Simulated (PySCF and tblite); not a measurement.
C6H7FO2, numbered as in [CH3:1][C@@H:2]1[C:3](=[O:4])[CH2:5][C:6](=[O:7])[C@@H:8]1[F:9]. The ensemble was built from 200 distance-geometry starts (ETKDG and KDG, MMFF94s, GFN2-xTB) and rests on GFN2-xTB geometries. Weights use PBE0-D3(BJ)/pcSseg-1 energies plus GFN2-xTB zero-point and thermal terms (modes under about 100 cm⁻¹ blended into free rotors). Symmetry numbers and mirror images are counted. Conformers within 2.5 kcal/mol (GFN2-xTB free energy) were kept, 4 at most. GIAO shieldings: PBE0/pcSseg-1. Shifts are against TMS (¹H), TMS (¹³C), CFCl3 (¹⁹F) at the same level. Run with PySCF (density fitting) and tblite.

The 5-ring runs over atoms 2–3–5–6–8.

Two conformers hold nearly all the population. I: 5-ring between envelope and twist (ring torsions -8, 27, -36, 30, -14°); δ(H8) = 4.81 ppm. II: 5-ring envelope (ring torsions -5, -14, 28, -30, 22°); δ(H8) = 5.51 ppm. The average over the ensemble at 298.15 K is 5.04 ppm.

Task: What populations and free-energy difference follow from a two-state model?

Result: p(I) = (5.04 − 5.51)/(4.81 − 5.51) = 0.67, so K = p(II)/p(I) = 0.49 and G(II) − G(I) = −RT ln K = 0.42 kcal/mol. The weights computed directly are 67.6 % and 32.4 %.


Conformer gaps in pcSseg-1 on xTB geometries can be 2 kcal/mol off for S=O, P=O and other polar bonds.

Cost: the calculation behind this (16 atoms in its input) took 44 s of wall time on one thread of Arm Neoverse V2. The host was shared with other jobs, which can slow a run.
